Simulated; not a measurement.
Spin states of PtCl2, started bent 150. Each multiplicity (1, 3, 5) was relaxed separately from this start (or a copy with other small noise):

```xyz
3

Pt    -0.0317    -0.0125    -0.3810
Cl     2.3030     0.0421     0.2264
Cl    -2.2714    -0.0296     0.1547
```

Charge 0. Energies are electronic, without zero-point terms. Only these multiplicities were tried. The multiplicity alone is fixed; the spatial state is the one that the search reached.

Results with PBE0/def2-TZVP with def2 ECPs (unrestricted):

```json
[
 {"state": "broken-symmetry M_S = 0 state", "ΔE (kcal/mol)": "6.1", "<S²>": "1.01", "point group": "D∞h", "bonding": "same bonds, linear", "Hessian": "minimum"},
 {"state": "triplet", "ΔE (kcal/mol)": "0.0", "<S²>": "2.01", "point group": "D∞h", "bonding": "same bonds, linear", "Hessian": "minimum"},
 {"state": "quintet", "ΔE (kcal/mol)": "86.8", "<S²>": "6.01", "point group": "C2v", "bonding": "same bonds, bent, 102°", "Hessian": "minimum"}
]
```

- broken-symmetry M_S = 0 state: distances Pt1–Cl2 2.153 Å, Pt1–Cl3 2.153 Å; angles at Pt1 180°.
- triplet: distances Pt1–Cl2 2.156 Å, Pt1–Cl3 2.156 Å; angles at Pt1 180°.
- quintet: distances Pt1–Cl2 2.275 Å, Pt1–Cl3 2.275 Å; angles at Pt1 102°.

Spin–orbit coupling is left out, which matters for heavy atoms.
broken-symmetry M_S = 0 state: With <S²> = 1.01, this M_S = 0 solution mixes singlet and triplet and is not a pure singlet.
